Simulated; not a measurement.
Species: the nickel ion Ni18+. Configuration: [Ne]. Calculated with a radial shooting solver on a logarithmic mesh with Libxc functionals: non-relativistic Kohn-Sham, TPSS, spin-polarised, spherical densities, point nucleus; meta-GGA in the generalised Kohn-Sham scheme.

Unscreened Slater integrals over Kohn-Sham orbitals (eV). They are taken over the spin-up orbitals.

integral    value
F0(2p,2p)  116.99
F2(2p,2p)  55.524
F0(2p,2s)  107.19
G1(2p,2s)  61.414
F0(2p,1s)  159.66
G1(2p,1s)  27.756
F0(2s,2s)  100.93
F0(2s,1s)  141.46
G0(2s,1s)  13.156
F0(1s,1s)  466.77

The calculation behind this took 0.07 s (wall time) on one thread of AMD EPYC 7R43. The host was shared, so the time is rough.
